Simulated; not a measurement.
input.yaml

```yaml
crystal:
  periodic: [false, false, false]
  atoms:
    - { symbol: Sn, position_ang: [0.146906, 0.071271, -0.209778] }
    - { symbol: H, position_ang: [1.274773, -0.717863, 1.319244] }
    - { symbol: O, position_ang: [1.408169, -0.621535, -1.484192] }
    - { symbol: H, position_ang: [2.018287, -1.256458, -1.140821] }
    - { symbol: O, position_ang: [-0.751437, 1.440653, -1.251087] }
    - { symbol: H, position_ang: [-1.692957, 1.458225, -1.1591] }
    - { symbol: O, position_ang: [-1.396882, -0.843026, 0.502753] }
    - { symbol: H, position_ang: [-1.218575, -1.534127, 1.122056] }
    - { symbol: Si, position_ang: [1.193303, 2.366023, 1.306083] }
    - { symbol: H, position_ang: [2.112502, 2.253479, 2.45746] }
    - { symbol: H, position_ang: [1.847635, 3.117058, 0.222196] }
    - { symbol: H, position_ang: [-0.054653, 3.019678, 1.73567] }
    - { symbol: H, position_ang: [1.226529, 0.465024, 1.298916] }
basis:
  gaussian: { orbitals: def2-mTZVP }
hamiltonian:
  xc: hf
md:
  timestep: 0.5
  n_steps: 200
  ensemble: nve
  temperature: 100.0
  initial_velocities: maxwell_boltzmann
  seed: 8747
```

Launched with:

```bash
$ dft run input.yaml --threads 4 --pin off --max-ram 5120MiB --backend cpu --events-out ev --progress --plain --runs-dir out
```

Hardware: 4 threads of Arm Neoverse V2, with other jobs on the host.

Problem. Roughly how long does this run take, and how much memory?

Solution. 6.9 min, with a peak of 0.46 GiB, for 201 ionic steps.
